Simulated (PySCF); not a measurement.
Al2(mu-F)2(Br)4 (Al2Br4F2), SMILES [F][Al]([Br])[Br].[F][Al]([Br])[Br] (of the two monomers; the molecule is their bridged dimer), neutral, multiplicity 1. Atoms are numbered in the order given.

```xyz
8

Al     0.0000     0.0000     1.4113
Al     0.0000     0.0000    -1.4113
F     -1.1719     0.0000     0.0000
Br     0.0000     1.9855     2.4370
Br     0.0000    -1.9855     2.4370
F      1.1719     0.0000     0.0000
Br     0.0000     1.9855    -2.4370
Br     0.0000    -1.9855    -2.4370
```
Charge 0, spin multiplicity 1.

The structure is a stationary point at B3LYP-D3(BJ)/def2-SVP. The isomer is the one that the SMILES or the coordinates give; other isomers of the formula were not compared.

All values below come from B3LYP-D3(BJ)/def2-SVP (PySCF).

Frequencies are harmonic and unscaled.

```csv
mode,ν (cm⁻¹),IR (km/mol),moving atoms (share of kinetic energy)
1,22,0.3,Br 90 %
2,34,0.0,Br 100 %
3,62,0.0,Br 100 %
4,84,0.0,"Br 87 %, Al 13 %"
5,99,8.5,"Br 70 %, Al 18 %, F 12 %"
6,112,8.6,"Al 40 %, F 38 %, Br 22 %"
7,174,0.0,"Al 73 %, F 19 %"
8,175,0.0,F 96 %
9,199,0.0,Br 93 %
10,251,13.0,"F 81 %, Br 19 %"
11,302,11.8,"Br 52 %, F 27 %, Al 21 %"
12,443,0.0,"F 78 %, Al 22 %"
13,464,0.0,"F 53 %, Al 42 %"
14,524,0.0,"Al 84 %, Br 16 %"
15,554,97.0,"F 53 %, Al 47 %"
16,558,377.3,"Al 85 %, Br 13 %"
17,579,533.4,"F 52 %, Al 47 %"
18,637,0.0,"Al 52 %, F 46 %"
```
